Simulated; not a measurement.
Born–Oppenheimer molecular dynamics of H8OSSi3 (13 atoms, charge 0, multiplicity 1). It goes on from the last frame of an earlier run, with new velocities.

Level of theory: RKS PBE/STO-3G.

```json
{"ensemble": "NVT, Langevin thermostat", "time step": "1 fs", "steps asked": "266", "set temperature": "500 K", "friction": "0.02 /fs", "seed": "405025"}
```

Frames 1 fs apart, positions in Å, forces in eV/Å.

Velocities at 100 fs (Å/ps):

```
O 4.71 1.05 9.18
Si -0.51 7.89 3.59
Si -2.98 2.58 7.69
Si 2.92 -0.18 8.82
S 2.56 5.08 3.71
H 25.17 41.76 0.24
H 30.32 13.98 -13.84
H -34.62 -0.92 13.35
H 29.82 4.29 -21.53
H -3.96 15.99 -28.59
H 0.63 -14.99 -9.37
H -25.98 9.00 2.96
H -5.96 -16.68 -8.41
```

```xyz
13
Properties=species:S:1:pos:R:3:forces:R:3 time_fs=100 energy_less_start_eV=0.498 T=583
O -1.874 0.671 2.577 0.02 0.36 1.37
Si -1.225 -0.473 1.495 1.85 0.95 -0.14
Si 0.264 0.524 -0.017 -0.77 -0.83 1.00
Si 2.009 -0.586 -0.860 1.03 -2.54 0.59
S -0.813 1.307 -1.703 0.83 -1.17 -0.90
H -2.184 1.428 1.973 -0.30 0.53 -0.43
H -0.687 -1.479 2.369 0.40 -0.38 0.24
H -2.317 -1.050 0.869 -1.54 -1.10 -1.39
H 0.851 1.620 0.752 -0.04 0.19 -0.12
H 2.383 0.422 -1.807 0.85 0.06 -0.56
H 3.155 -1.048 0.083 -1.40 1.06 -1.03
H 1.706 -1.893 -1.578 -0.01 1.38 0.47
H -1.314 2.247 -0.935 -0.92 1.49 0.91
13
Properties=species:S:1:pos:R:3:forces:R:3 time_fs=101 energy_less_start_eV=0.418 T=604
O -1.869 0.672 2.586 -0.46 1.59 0.68
Si -1.225 -0.465 1.499 1.17 0.51 -0.68
Si 0.261 0.526 -0.009 -0.57 -0.75 0.82
Si 2.011 -0.587 -0.851 0.86 -1.75 -0.17
S -0.811 1.312 -1.700 1.07 -1.55 -1.20
H -2.160 1.471 1.970 0.13 -0.62 0.42
H -0.652 -1.466 2.355 0.35 -0.41 0.28
H -2.354 -1.059 0.879 -0.75 -0.72 -0.96
H 0.883 1.625 0.731 -0.15 0.17 -0.04
H 2.382 0.436 -1.838 0.62 -0.51 0.06
H 3.148 -1.056 0.069 -1.17 1.00 -0.84
H 1.680 -1.876 -1.569 0.03 1.20 0.42
H -1.322 2.234 -0.939 -1.14 1.83 1.21
13
Properties=species:S:1:pos:R:3:forces:R:3 time_fs=102 energy_less_start_eV=0.342 T=636
O -1.863 0.675 2.595 -0.70 2.36 0.27
Si -1.226 -0.458 1.502 0.55 -0.08 -1.07
Si 0.260 0.529 -0.002 -0.38 -0.63 0.67
Si 2.014 -0.588 -0.843 0.54 -0.76 -0.78
S -0.808 1.316 -1.695 0.93 -1.26 -0.99
H -2.131 1.507 1.973 0.33 -1.35 0.93
H -0.610 -1.457 2.343 0.20 -0.30 0.21
H -2.393 -1.077 0.884 0.08 -0.29 -0.51
H 0.914 1.629 0.713 -0.25 0.13 0.02
H 2.387 0.443 -1.865 0.44 -0.93 0.56
H 3.131 -1.057 0.053 -0.77 0.84 -0.51
H 1.652 -1.846 -1.553 0.00 0.75 0.21
H -1.340 2.239 -0.933 -0.98 1.52 0.99
13
Properties=species:S:1:pos:R:3:forces:R:3 time_fs=103 energy_less_start_eV=0.294 T=692
O -1.857 0.680 2.604 -0.69 2.50 0.18
Si -1.227 -0.451 1.505 0.13 -0.75 -1.14
Si 0.259 0.531 0.006 -0.18 -0.47 0.53
Si 2.016 -0.590 -0.836 0.08 0.33 -1.23
S -0.805 1.320 -1.690 0.50 -0.52 -0.41
H -2.096 1.530 1.986 0.32 -1.51 1.02
H -0.565 -1.454 2.337 -0.06 -0.01 0.00
H -2.430 -1.100 0.887 0.80 0.11 -0.12
H 0.943 1.635 0.695 -0.37 0.07 0.07
H 2.397 0.443 -1.883 0.31 -1.17 0.88
H 3.108 -1.050 0.034 -0.20 0.58 -0.06
H 1.623 -1.808 -1.534 -0.09 0.12 -0.10
H -1.369 2.258 -0.917 -0.53 0.74 0.40
13
Properties=species:S:1:pos:R:3:forces:R:3 time_fs=104 energy_less_start_eV=0.326 T=586
O -1.852 0.686 2.613 -0.52 2.06 0.32
Si -1.227 -0.444 1.507 -0.12 -1.33 -0.97
Si 0.258 0.534 0.015 0.03 -0.26 0.37
Si 2.017 -0.592 -0.830 -0.54 1.36 -1.62
S -0.802 1.324 -1.684 0.00 0.26 0.20
H -2.060 1.539 2.007 0.18 -1.16 0.78
H -0.521 -1.454 2.333 -0.36 0.31 -0.24
H -2.461 -1.123 0.891 1.33 0.43 0.15
H 0.968 1.645 0.677 -0.49 -0.03 0.10
H 2.409 0.437 -1.889 0.22 -1.24 1.03
H 3.082 -1.036 0.017 0.52 0.22 0.51
H 1.598 -1.770 -1.523 -0.21 -0.52 -0.42
H -1.402 2.279 -0.895 -0.03 -0.08 -0.24
13
Properties=species:S:1:pos:R:3:forces:R:3 time_fs=105 energy_less_start_eV=0.412 T=526
O -1.846 0.694 2.622 -0.27 1.17 0.67
Si -1.227 -0.437 1.508 -0.21 -1.62 -0.67
Si 0.257 0.536 0.024 0.21 -0.04 0.17
Si 2.018 -0.594 -0.825 -1.28 2.02 -1.97
S -0.799 1.329 -1.679 -0.42 0.85 0.70
H -2.024 1.534 2.031 -0.04 -0.37 0.29
H -0.488 -1.451 2.328 -0.57 0.49 -0.39
H -2.478 -1.135 0.898 1.58 0.59 0.26
H 0.987 1.658 0.657 -0.58 -0.13 0.15
H 2.423 0.421 -1.884 0.19 -1.14 0.99
H 3.057 -1.018 0.003 1.27 -0.16 1.11
H 1.575 -1.743 -1.519 -0.29 -0.94 -0.60
H -1.435 2.298 -0.874 0.41 -0.72 -0.73
13
Properties=species:S:1:pos:R:3:forces:R:3 time_fs=106 energy_less_start_eV=0.478 T=493
O -1.841 0.702 2.631 0.00 0.06 1.15
Si -1.228 -0.431 1.509 -0.14 -1.64 -0.36
Si 0.257 0.537 0.034 0.36 0.18 -0.04
Si 2.020 -0.594 -0.820 -1.99 2.05 -2.11
S -0.796 1.334 -1.674 -0.67 1.14 0.99
H -1.989 1.524 2.053 -0.26 0.68 -0.34
H -0.464 -1.441 2.320 -0.66 0.53 -0.42
H -2.478 -1.136 0.913 1.56 0.60 0.23
H 1.003 1.671 0.638 -0.67 -0.23 0.21
H 2.436 0.397 -1.865 0.24 -0.83 0.72
H 3.045 -1.002 -0.005 1.79 -0.45 1.54
H 1.549 -1.727 -1.520 -0.24 -1.01 -0.58
H -1.466 2.308 -0.863 0.69 -1.08 -1.00
13
Properties=species:S:1:pos:R:3:forces:R:3 time_fs=107 energy_less_start_eV=0.461 T=492
O -1.836 0.710 2.641 0.15 -0.77 1.46
Si -1.228 -0.425 1.512 -0.02 -1.50 -0.12
Si 0.257 0.539 0.043 0.48 0.40 -0.22
Si 2.022 -0.594 -0.816 -2.31 1.31 -1.68
S -0.793 1.339 -1.671 -0.74 1.16 1.04
H -1.960 1.517 2.065 -0.40 1.47 -0.79
H -0.447 -1.428 2.307 -0.66 0.45 -0.35
H -2.469 -1.136 0.931 1.42 0.54 0.14
H 1.015 1.683 0.625 -0.75 -0.32 0.25
H 2.451 0.367 -1.833 0.39 -0.29 0.17
H 3.052 -0.993 0.002 1.69 -0.51 1.49
H 1.520 -1.721 -1.530 -0.05 -0.77 -0.37
H -1.495 2.303 -0.864 0.81 -1.16 -1.02
13
Properties=species:S:1:pos:R:3:forces:R:3 time_fs=108 energy_less_start_eV=0.369 T=521
O -1.833 0.718 2.651 0.16 -0.82 1.27
Si -1.228 -0.421 1.514 0.16 -1.20 0.07
Si 0.257 0.541 0.052 0.57 0.59 -0.37
Si 2.023 -0.594 -0.813 -2.22 0.00 -0.77
S -0.788 1.344 -1.667 -0.62 0.89 0.85
H -1.937 1.522 2.064 -0.39 1.47 -0.71
H -0.434 -1.412 2.290 -0.57 0.28 -0.20
H -2.448 -1.136 0.949 1.12 0.42 0.00
H 1.026 1.694 0.615 -0.81 -0.41 0.27
H 2.471 0.333 -1.797 0.63 0.39 -0.54
H 3.076 -0.991 0.022 1.00 -0.35 0.98
H 1.489 -1.726 -1.542 0.23 -0.31 -0.04
H -1.518 2.281 -0.879 0.73 -0.96 -0.81
13
Properties=species:S:1:pos:R:3:forces:R:3 time_fs=109 energy_less_start_eV=0.301 T=568
O -1.830 0.727 2.662 0.08 -0.10 0.56
Si -1.228 -0.416 1.516 0.46 -0.73 0.25
Si 0.258 0.542 0.060 0.62 0.71 -0.57
Si 2.024 -0.594 -0.811 -1.89 -1.30 0.20
S -0.784 1.349 -1.665 -0.30 0.42 0.51
H -1.915 1.543 2.054 -0.29 0.69 -0.11
H -0.423 -1.393 2.272 -0.44 0.07 0.00
H -2.417 -1.135 0.966 0.67 0.20 -0.21
H 1.032 1.699 0.609 -0.83 -0.41 0.33
H 2.494 0.302 -1.774 0.84 0.92 -1.11
H 3.106 -0.998 0.052 0.11 -0.10 0.31
H 1.459 -1.741 -1.549 0.53 0.18 0.29
H -1.533 2.249 -0.899 0.44 -0.54 -0.43
13
Properties=species:S:1:pos:R:3:forces:R:3 time_fs=110 energy_less_start_eV=0.330 T=572
O -1.827 0.737 2.674 0.01 0.77 -0.27
Si -1.228 -0.411 1.519 0.78 -0.11 0.42
Si 0.257 0.544 0.069 0.57 0.68 -0.86
Si 2.024 -0.593 -0.809 -1.47 -2.13 0.83
S -0.780 1.354 -1.664 0.23 -0.21 0.04
H -1.899 1.573 2.044 -0.19 -0.28 0.62
H -0.413 -1.369 2.254 -0.24 -0.21 0.24
H -2.383 -1.131 0.986 0.12 -0.09 -0.46
H 1.032 1.695 0.606 -0.75 -0.27 0.43
H 2.522 0.282 -1.764 0.89 1.10 -1.32
H 3.135 -1.004 0.086 -0.67 0.13 -0.30
H 1.432 -1.759 -1.548 0.78 0.58 0.52
H -1.542 2.212 -0.923 -0.04 0.04 0.10
13
Properties=species:S:1:pos:R:3:forces:R:3 time_fs=111 energy_less_start_eV=0.424 T=488
O -1.824 0.748 2.685 0.00 1.31 -0.87
Si -1.227 -0.406 1.522 1.06 0.59 0.58
Si 0.257 0.545 0.077 0.37 0.48 -1.21
Si 2.022 -0.593 -0.807 -0.94 -2.27 1.00
S -0.776 1.359 -1.663 0.78 -0.80 -0.41
H -1.886 1.599 2.037 -0.15 -0.93 1.11
H -0.406 -1.346 2.238 0.00 -0.52 0.51
H -2.351 -1.127 1.003 -0.46 -0.42 -0.72
H 1.017 1.685 0.605 -0.53 0.05 0.61
H 2.557 0.277 -1.764 0.71 0.87 -1.10
H 3.156 -1.002 0.120 -1.21 0.27 -0.74
H 1.415 -1.772 -1.542 0.93 0.80 0.63
H -1.556 2.176 -0.944 -0.56 0.59 0.61
```

Of the whole run (266 fs, mean temperature of the second half 555 K): The mean temperature of the second half is 11 % above the set value. A run of 0.27 ps of so small a system gives no equilibrium averages. Limits of this set-up: minimal basis.

Run time: 10 min on 1 thread of Arm Neoverse V1 (shared host), peak memory 0.088 GiB.
